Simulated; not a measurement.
Relaxation of H4Si2 (multiplicity 1; pre-relaxed with PBE0/def2-TZVP). Method: frozen-core CCSD(T)/def2-TZVP, restricted.

Input:
```yaml
crystal:
  periodic: [false, false, false]
  atoms:
    - { symbol: Si, position_ang: [-0.584727, 0.071221, 0.010551] }
    - { symbol: Si, position_ang: [1.646859, 0.901402, -0.073084] }
    - { symbol: H, position_ang: [-0.770801, -0.749007, 1.244228] }
    - { symbol: H, position_ang: [-1.634717, 1.12635, -0.00152] }
    - { symbol: H, position_ang: [-0.811511, -0.814854, -1.170358] }
    - { symbol: H, position_ang: [2.154997, -0.535112, -0.009818] }
basis:
  gaussian: { orbitals: def2-TZVP }
correlation:
  method: ccsd_t
scf:
  omitted_lower_state_checks: [cluster_reference, increment]
magnetization:
  spin_polarized: false
relax:
  f_tol: 0.004
  max_steps: 150
  escape_saddle: false
```

Output:

```
[...]
integrals: 0.10 GiB planned
701 factors; integrals over basis functions are off by at most 2.4e-4 eV
mean field: 0.17 GiB planned
mean field -15786.25140116 eV, -580.1340386872 hartree, gradient 2.3e-6 eV, S^2 0.000000; 0 other end points of the search recorded, 0 dependent functions left out; unrestricted orbitals would lower it
10 core orbitals not correlated
reference -15786.25140116 eV, -580.1340386872 hartree; 6, 6 occupied and 82, 82 virtual orbitals, 701 factors
densities: 0.45 GiB planned
second order -5.91499797 eV of doubles, -0.00000000 eV of singles
coupled cluster: 0.28 GiB planned
cycle   1  -6.86011788 eV  change   -9.5e-1 eV  update   8.3e-2  0.08 s
cycle   2  -7.23419543 eV  change   -3.7e-1 eV  update   3.3e-2  0.07 s
cycle   3  -7.26149911 eV  change   -2.7e-2 eV  update   1.1e-2  0.07 s
cycle   4  -7.25871402 eV  change    2.8e-3 eV  update   4.9e-3  0.06 s
cycle   5  -7.25811275 eV  change    6.0e-4 eV  update   1.8e-3  0.08 s
cycle   6  -7.25830930 eV  change   -2.0e-4 eV  update   7.5e-4  0.07 s
cycle   7  -7.25853427 eV  change   -2.2e-4 eV  update   3.0e-4  0.07 s
cycle   8  -7.25862452 eV  change   -9.0e-5 eV  update   1.0e-4  0.07 s
cycle   9  -7.25860496 eV  change    2.0e-5 eV  update   4.2e-5  0.07 s
cycle  10  -7.25859514 eV  change    9.8e-6 eV  update   1.5e-5  0.08 s
cycle  11  -7.25859947 eV  change   -4.3e-6 eV  update   5.2e-6  0.07 s
cycle  12  -7.25859935 eV  change    1.2e-7 eV  update   1.9e-6  0.06 s
perturbative tasks: 0 of 286
perturbative tasks: 128 of 286
perturbative tasks: 256 of 286
perturbative correction -0.24717838 eV, -0.0090836380 hartree
the calculation of the forces begins
relax step   3: F+E_penalty+E_count = -15793.75717889 eV  Δ(F+E_penalty+E_count) = -1.047e-4 eV  max|allowed force component| = 6.598e-3 eV/Å  Δτ_max = 0.0056 Å  (32 SCF iters, accepted)
these checks for a lower state are left out or cut short: starts, cluster_reference, orbital_swaps, neighbouring_geometries, increment
integrals: 0.10 GiB planned
701 factors; integrals over basis functions are off by at most 2.4e-4 eV
mean field: 0.17 GiB planned
mean field evaluation 32: about -15786.2521 eV, gradient 1.2e-1 eV
mean field -15786.25221269 eV, -580.1340685101 hartree, gradient 1.4e-6 eV, S^2 0.000000; 0 other end points of the search recorded, 0 dependent functions left out
10 core orbitals not correlated
reference -15786.25221269 eV, -580.1340685101 hartree; 6, 6 occupied and 82, 82 virtual orbitals, 701 factors
densities: 0.45 GiB planned
second order -5.91400955 eV of doubles, -0.00000000 eV of singles
coupled cluster: 0.28 GiB planned
cycle   1  -6.85930766 eV  change   -9.5e-1 eV  update   8.3e-2  0.07 s
cycle   2  -7.23346004 eV  change   -3.7e-1 eV  update   3.3e-2  0.06 s
cycle   3  -7.26077245 eV  change   -2.7e-2 eV  update   1.1e-2  0.05 s
cycle   4  -7.25799304 eV  change    2.8e-3 eV  update   4.9e-3  0.06 s
cycle   5  -7.25739660 eV  change    6.0e-4 eV  update   1.8e-3  0.05 s
cycle   6  -7.25759845 eV  change   -2.0e-4 eV  update   7.6e-4  0.06 s
cycle   7  -7.25782583 eV  change   -2.3e-4 eV  update   3.0e-4  0.05 s
cycle   8  -7.25791690 eV  change   -9.1e-5 eV  update   1.0e-4  0.05 s
cycle   9  -7.25789706 eV  change    2.0e-5 eV  update   4.3e-5  0.07 s
cycle  10  -7.25788705 eV  change    1.0e-5 eV  update   1.5e-5  0.06 s
cycle  11  -7.25789159 eV  change   -4.5e-6 eV  update   5.2e-6  0.07 s
cycle  12  -7.25789162 eV  change   -2.9e-8 eV  update   1.9e-6  0.07 s
perturbative tasks: 0 of 286
perturbative tasks: 128 of 286
perturbative tasks: 256 of 286
perturbative correction -0.24706856 eV, -0.0090796019 hartree
the calculation of the forces begins
relax step   4: F+E_penalty+E_count = -15793.75717286 eV  Δ(F+E_penalty+E_count) = +6.030e-6 eV  max|allowed force component| = 1.200e-2 eV/Å  Δτ_max = 0.0067 Å  (32 SCF iters, rejected (line search))
these checks for a lower state are left out or cut short: starts, cluster_reference, orbital_swaps, neighbouring_geometries, increment
integrals: 0.10 GiB planned
701 factors; integrals over basis functions are off by at most 2.4e-4 eV
mean field: 0.17 GiB planned
mean field -15786.25173885 eV, -580.1340510969 hartree, gradient 2.7e-6 eV, S^2 0.000000; 0 other end points of the search recorded, 0 dependent functions left out; unrestricted orbitals would lower it
10 core orbitals not correlated
reference -15786.25173885 eV, -580.1340510969 hartree; 6, 6 occupied and 82, 82 virtual orbitals, 701 factors
densities: 0.45 GiB planned
second order -5.91456750 eV of doubles, -0.00000000 eV of singles
coupled cluster: 0.28 GiB planned
cycle   1  -6.85976970 eV  change   -9.5e-1 eV  update   8.3e-2  0.05 s
cycle   2  -7.23389657 eV  change   -3.7e-1 eV  update   3.3e-2  0.04 s
cycle   3  -7.26120971 eV  change   -2.7e-2 eV  update   1.1e-2  0.05 s
cycle   4  -7.25842886 eV  change    2.8e-3 eV  update   4.9e-3  0.05 s
cycle   5  -7.25782875 eV  change    6.0e-4 eV  update   1.8e-3  0.05 s
cycle   6  -7.25802783 eV  change   -2.0e-4 eV  update   7.5e-4  0.05 s
cycle   7  -7.25825398 eV  change   -2.3e-4 eV  update   3.0e-4  0.05 s
cycle   8  -7.25834471 eV  change   -9.1e-5 eV  update   1.0e-4  0.04 s
cycle   9  -7.25832501 eV  change    2.0e-5 eV  update   4.3e-5  0.04 s
cycle  10  -7.25831518 eV  change    9.8e-6 eV  update   1.5e-5  0.05 s
cycle  11  -7.25831965 eV  change   -4.5e-6 eV  update   5.2e-6  0.05 s
cycle  12  -7.25831959 eV  change    5.9e-8 eV  update   1.9e-6  0.04 s
perturbative tasks: 0 of 286
perturbative tasks: 128 of 286
perturbative tasks: 256 of 286
perturbative correction -0.24713780 eV, -0.0090821468 hartree
the calculation of the forces begins
relax step   5: F+E_penalty+E_count = -15793.75719624 eV  Δ(F+E_penalty+E_count) = -1.735e-5 eV  max|allowed force component| = 2.205e-3 eV/Å  Δτ_max = 0.0033 Å  (29 SCF iters, accepted)
these checks for a lower state are left out or cut short: cluster_reference, increment
integrals: 0.10 GiB planned
701 factors; integrals over basis functions are off by at most 2.4e-4 eV
mean field: 0.17 GiB planned
mean field -15786.25173885 eV, -580.1340510969 hartree, gradient 2.7e-6 eV, S^2 0.000000; 1 other end points of the search recorded, 0 dependent functions left out; unrestricted orbitals would lower it
10 core orbitals not correlated
reference -15786.25173885 eV, -580.1340510969 hartree; 6, 6 occupied and 82, 82 virtual orbitals, 701 factors
densities: 0.45 GiB planned
second order -5.91456750 eV of doubles, -0.00000000 eV of singles
coupled cluster: 0.28 GiB planned
cycle   1  -6.85976970 eV  change   -9.5e-1 eV  update   8.3e-2  0.07 s
cycle   2  -7.23389657 eV  change   -3.7e-1 eV  update   3.3e-2  0.06 s
cycle   3  -7.26120971 eV  change   -2.7e-2 eV  update   1.1e-2  0.07 s
cycle   4  -7.25842886 eV  change    2.8e-3 eV  update   4.9e-3  0.06 s
cycle   5  -7.25782875 eV  change    6.0e-4 eV  update   1.8e-3  0.07 s
cycle   6  -7.25802781 eV  change   -2.0e-4 eV  update   7.5e-4  0.06 s
cycle   7  -7.25825399 eV  change   -2.3e-4 eV  update   3.0e-4  0.06 s
cycle   8  -7.25834471 eV  change   -9.1e-5 eV  update   1.0e-4  0.06 s
cycle   9  -7.25832500 eV  change    2.0e-5 eV  update   4.3e-5  0.07 s
cycle  10  -7.25831518 eV  change    9.8e-6 eV  update   1.5e-5  0.07 s
cycle  11  -7.25831964 eV  change   -4.5e-6 eV  update   5.2e-6  0.07 s
cycle  12  -7.25831953 eV  change    1.1e-7 eV  update   1.9e-6  0.07 s
perturbative tasks: 0 of 286
perturbative tasks: 128 of 286
perturbative tasks: 256 of 286
perturbative correction -0.24713779 eV, -0.0090821464 hartree
the calculation of the forces begins
Total energy: -15793.75719617 eV, -580.4098715661 hartree
Atom 0 at    -0.592050     0.064110     0.010100 Å, force     0.002205    -0.000360    -0.000960 eV/Å
Atom 1 at     1.653684     0.901297    -0.071559 Å, force    -0.001190     0.000825     0.000974 eV/Å
Atom 2 at    -0.781167    -0.749409     1.242724 Å, force    -0.000294    -0.000108     0.001119 eV/Å
Atom 3 at    -1.628341     1.127344    -0.001838 Å, force    -0.000516     0.000981    -0.000102 eV/Å
Atom 4 at    -0.823877    -0.816481    -1.168579 Å, force    -0.000524    -0.000605    -0.000373 eV/Å
Atom 5 at     2.171850    -0.526861    -0.010849 Å, force     0.000319    -0.000734    -0.000658 eV/Å
Dipole moment:     0.041702    -0.013785     0.002349 e Å
Checks for a lower state left out: cluster_reference, increment
```

Vibrations at the relaxed geometry, end of the output:

```
cycle  12  -7.25830194 eV  change    8.6e-9 eV  update   1.9e-6  0.04 s
perturbative tasks: 0 of 286
perturbative tasks: 128 of 286
perturbative tasks: 256 of 286
perturbative correction -0.24713383 eV, -0.0090820009 hartree
the calculation of the forces begins
Total energy: -15793.75719635 eV, -580.4098715727 hartree
Atom 0 at    -0.592050     0.064110     0.010100 Å, force     0.002206    -0.000358    -0.000960 eV/Å
Atom 1 at     1.653684     0.901297    -0.071559 Å, force    -0.001190     0.000825     0.000974 eV/Å
Atom 2 at    -0.781167    -0.749409     1.242724 Å, force    -0.000294    -0.000108     0.001120 eV/Å
Atom 3 at    -1.628341     1.127344    -0.001838 Å, force    -0.000516     0.000981    -0.000102 eV/Å
Atom 4 at    -0.823877    -0.816481    -1.168579 Å, force    -0.000524    -0.000605    -0.000374 eV/Å
Atom 5 at     2.171850    -0.526861    -0.010849 Å, force     0.000319    -0.000734    -0.000658 eV/Å
Dipole moment:     0.041702    -0.013785     0.002349 e Å
Vibrations: 93.42 375.08 388.44 428.51 713.04 878.24 936.05 958.50 2069.14 2210.11 2219.80 2242.95 cm⁻¹, zero-point energy 0.837717 eV
Checks for a lower state left out: cluster_reference, increment
```

Outcome: the intended bonds are there; minimum. The log notes that the restricted HF determinant, a minimum among restricted ones, is lowered by spin polarisation, as is common in HF with low-lying triplets, stretched bonds or diradicals. No other multiplicity that converged ends lower. Bonds are judged by distance (1.2 times the sum of covalent radii, 1.32 for bridging hydrogen, 1.5 where pieces are held stiffly; atoms across a flat four-ring of two O, N, S or halogen bridges, and doubly bridged s-block atoms, are not joined).
